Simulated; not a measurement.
A nudged elastic band was laid between two geometries of Cl2H2Sn + H (6 atoms, charge 0, multiplicity 2).

These are results of an electronic-structure code, UKS PBE0-D4/def2-SVP, not measurements.

* movable images: 5
* climbing image: yes
* spring: 5.0 eV/Å²
* optimiser: quadratic models (default)
* start path: through a guess of the saddle point
* force threshold: 0.03 eV/Å
* iteration limit: 60
* end points: relaxed

Image 0:

```xyz
6
Properties=species:S:1:pos:R:3
Sn 0.009 -0.014 -0.195
Cl -0.072 0.129 2.143
H 1.643 0.084 -0.662
Cl -1.086 1.882 -1.028
H -0.893 -1.380 -0.661
H 0.087 -0.153 5.433
```

Image 6:

```xyz
6
Properties=species:S:1:pos:R:3
Sn 0.020 -0.033 -0.260
Cl 0.003 -0.006 3.461
H 1.617 0.058 -0.927
Cl -1.095 1.898 -1.068
H -0.858 -1.371 -0.927
H 0.000 0.001 4.749
```

Question: What changes between the two ends?

Answer: Bonds broken: Sn1–Cl2. Bonds formed: Cl2–H6. Cl2H2Sn + H becomes ClH + ClH2Sn.

Question: Give the energies along the band, and the barrier.

Answer: The run converged. The highest image is number 3 of 0 to 6, 0.273 eV above the first end and 0.843 eV above the last; the last end lies 0.570 eV below the first. A vibrational analysis at the climbing image gives one clearly imaginary mode, 846i cm⁻¹: a first-order saddle point.

```json
{"image": "0", "path coordinate (Å)": "0.00", "energy (eV)": "0.000", "Sn1–Cl2 (Å)": "2.34", "Cl2–H6 (Å)": "3.31"}
{"image": "1", "path coordinate (Å)": "0.45", "energy (eV)": "0.008", "Sn1–Cl2 (Å)": "2.34", "Cl2–H6 (Å)": "2.82"}
{"image": "2", "path coordinate (Å)": "0.91", "energy (eV)": "0.070", "Sn1–Cl2 (Å)": "2.35", "Cl2–H6 (Å)": "2.32"}
{"image": "3", "path coordinate (Å)": "1.36", "energy (eV)": "0.273", "Sn1–Cl2 (Å)": "2.47", "Cl2–H6 (Å)": "1.73"}
{"image": "4", "path coordinate (Å)": "1.84", "energy (eV)": "-0.410", "Sn1–Cl2 (Å)": "2.97", "Cl2–H6 (Å)": "1.31"}
{"image": "5", "path coordinate (Å)": "2.32", "energy (eV)": "-0.549", "Sn1–Cl2 (Å)": "3.35", "Cl2–H6 (Å)": "1.29"}
{"image": "6", "path coordinate (Å)": "2.79", "energy (eV)": "-0.570", "Sn1–Cl2 (Å)": "3.72", "Cl2–H6 (Å)": "1.29"}
```

Question: What is the geometry of the highest image?

Answer: 
```xyz
6
Properties=species:S:1:pos:R:3
Sn 0.014 -0.021 0.037
Cl -0.022 0.045 2.502
H 1.641 0.070 -0.484
Cl -1.090 1.888 -0.777
H -0.880 -1.385 -0.477
H 0.023 -0.050 4.227
```

Question: What are the harmonic wavenumbers there?

Answer: 846i, 83, 191, 211, 366, 377, 381, 497, 627, 680, 1920, 1953 cm⁻¹.

The run took 2.3 min on 2 threads of Arm Neoverse V2, on a shared host, peak memory 0.23 GiB.
